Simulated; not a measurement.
Harmonic frequencies (cm⁻¹) at PBE0-D4/def2-TZVP from the program: 158, 203, 250, 307, 361, 387, 619, 671, 809, 971, 3968, 3969.

Each molecule was computed in one conformer, which needn't be the lowest.

(1) Which molecule is it?
A. `[OH][Al]([OH])[Br]`
B. `O=C=[N][Al]([F])[F]`
C. `[CH3][Al]([OH])[F]`
D. `[SH][Al]([SH])[SH]`

Results:

(1) A.

Wall times of runs on species here: PBE0-D4/def2-TZVP vibrational analysis (4 runs), 39 s to 2.5 min each. They ran on 2 to 4 threads of Intel Xeon 6975P-C (where recorded). Some shared hosts; development build.
